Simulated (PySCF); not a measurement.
A calculated (PBE, PySCF 2.14, cc-pVDZ-X2C, the spin-free X2C one-electron Hamiltonian (Gaussian nucleus)) atom or ion has these occupied shells.

```
shell  electrons  orbital energy (eV)  rms radius, mean of both spins (bohr)
 1s α          1            -109419.5                                 0.0158
 1s β          1            -109419.5                                 0.0158
 2s α          1             -20294.3                                 0.0639
 2s β          1             -20294.3                                 0.0639
 2p α          3             -17126.0                                 0.0600
 2p β          3             -17126.0                                 0.0600
 3s α          1              -5096.3                                  0.163
 3s β          1              -5096.2                                  0.163
 3p α          3              -4206.2                                  0.168
 3p β          3              -4206.2                                  0.168
 3d α          5              -3349.2                                  0.154
 3d β          5              -3349.1                                  0.154
 4s α          1              -1289.5                                  0.353
 4s β          1              -1289.5                                  0.353
 4p α          3              -996.21                                  0.378
 4p β          3              -996.16                                  0.378
 4d α          5              -675.31                                  0.398
 4d β          5              -675.26                                  0.398
 4f α          7              -339.47                                  0.401
 4f β          7              -339.40                                  0.401
 5s α          1              -292.62                                  0.740
 5s β          1              -292.38                                  0.740
 5p α          3              -202.75                                  0.830
 5p β          3              -202.42                                  0.830
 5d α          5              -102.12                                  0.995
 5d β          5              -101.67                                  0.995
 6s α          1              -58.498                                   1.64
 6s β          1              -57.896                                   1.64
 6p α          3              -36.761                                   1.98
 6p β          3              -36.227                                   1.98
 5f α          1              -16.623                                   1.79
 7p α          1              -11.754                                   4.68
```

Task: Name the element and its charge.

Result: Th²⁺ (thorium, charge +2), in [Rn] 5f1 7p1, one real determinant (an excited configuration).
